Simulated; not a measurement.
The same path of F3H2NTi + H2S (10 atoms, charge 0, multiplicity 1) was run twice with different band settings. Lost on the way: S8–H10. Made: Ti1–S8, N2–H10.

Method: RKS B3LYP-D4/def2-SVP.

Relaxed end points:

```xyz
10
Properties=species:S:1:pos:R:3
Ti 0.425 -0.083 -0.001
N 0.190 0.139 1.809
H 0.892 0.046 2.542
H -0.727 0.420 2.175
F 1.875 -1.021 -0.246
F 0.584 1.482 -0.782
F -1.049 -0.825 -0.630
S -3.318 0.231 1.738
H -2.841 -0.252 0.566
H -3.257 -0.988 2.322
```

```xyz
10
Properties=species:S:1:pos:R:3
Ti -0.300 0.202 -0.063
N -0.572 -0.582 2.094
H -1.222 -1.366 2.175
H 0.346 -0.921 2.391
F 0.901 1.189 0.760
F -0.225 0.837 -1.686
F 0.137 -1.483 -0.314
S -2.561 0.791 0.065
H -2.871 0.349 1.305
H -0.858 0.133 2.766
```

Common settings: spring 5.0 eV/Å²; optimiser quadratic models (default); start path through a guess of the saddle point; force threshold 0.05 eV/Å; iteration limit 60; end points relaxed.

| run | movable images | climbing image |
| --- | --- | --- |
| 1 | 5 | yes |
| 2 | 6 | no |

(1) What does each run give, and how far can it be trusted?

Results:

(1) Run 1: converged after 25 iterations, highest image 0.558 eV above the first end. A vibrational analysis at the climbing image gives one clearly imaginary mode, 1048i cm⁻¹: a first-order saddle point.
Run 2: converged after 25 iterations, highest image 0.083 eV above the first end. No image climbed, so the highest image needn't sit at the top of the path.
The orbitals stay closed-shell, which can raise the energy where a bond breaks towards radicals; this wasn't checked here.

Wall times: B3LYP-D4/def2-SVP relaxation (2 runs, 10 atoms), 55 s to 2.2 min each; B3LYP-D4/def2-SVP vibrational analysis, 1.7 min; B3LYP-D4/def2-SVP path search (2 runs, 10 atoms), 5.6 to 6.6 min each. They ran on 4 threads of Arm Neoverse V2. The times give a sense of scale, and aren't a controlled comparison. The hosts were shared, so the times are rough. The program was a development build.
